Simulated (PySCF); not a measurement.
Predicted microwave data (PBE0-D3(BJ)/def2-SVP geometry optimisation, gas phase (PySCF)) for one isomer of C6H13AlO:

```
Rotational constants : A = 3879, B = 753.3, C = 734.2 MHz
Dipole components    : |μa| = 0.33 D, |μb| = 0.05 D, |μc| = 0.01 D
Inertial defect      : -112.79 u·Å²
κ                    : -0.99
```

**Question.** Which structure is it? (One computed conformer of each.)
A. `[CH3:1][CH2:2][O:3][Al:4]1[CH2:5][CH2:6][CH2:7][CH2:8]1` with C1–C2–O3–Al4 -32°, C2–O3–Al4–C5 175°, O3–Al4–C5–C6 168°, Al4–C5–C6–C7 36°, C5–C6–C7–C8 -53°, C6–C7–C8–Al4 37°
B. `[CH3:1][CH2:2][O:3][AlH:4][CH:5]1[CH2:6][CH2:7][CH2:8]1` with C1–C2–O3–Al4 42°, C2–O3–Al4–C5 -175°, O3–Al4–C5–C6 43°, Al4–C5–C6–C7 96°, C5–C6–C7–C8 20°, C6–C7–C8–C5 -20°, Al4–C5–C8–C7 -96°

**Answer.** B. It is CC[O][AlH][CH]1CCC1, a near-prolate asymmetric top, point group C1. The candidates at the same level (rigid rotor, commonest isotopes):

```
                 SMILES  A (MHz)  B (MHz)  C (MHz)  μa (D)  μb (D)  μc (D)  Δ (u·Å²)  point group                        rotor
    CC[O][AlH][CH]1CCC1     3879    753.3    734.2    0.33    0.05    0.01   -112.79           C1  near-prolate asymmetric top
CC[O][Al]1[CH2]CC[CH2]1     3744    887.1    752.8    0.76    0.67    0.10    -33.36           C1  near-prolate asymmetric top
```

`CC[O][Al]1[CH2]CC[CH2]1` has B 18 % too high. No structure here is proved a minimum.

Timing: of two timed runs behind this (PBE0-D3(BJ)/def2-SVP geometry optimisation; inputs of 21 atoms), the shorter took 4.9 min of wall time and the longer 6.4 min, on one thread of Arm Neoverse N1 (where recorded). Some hosts were shared with other jobs, which can slow a run.
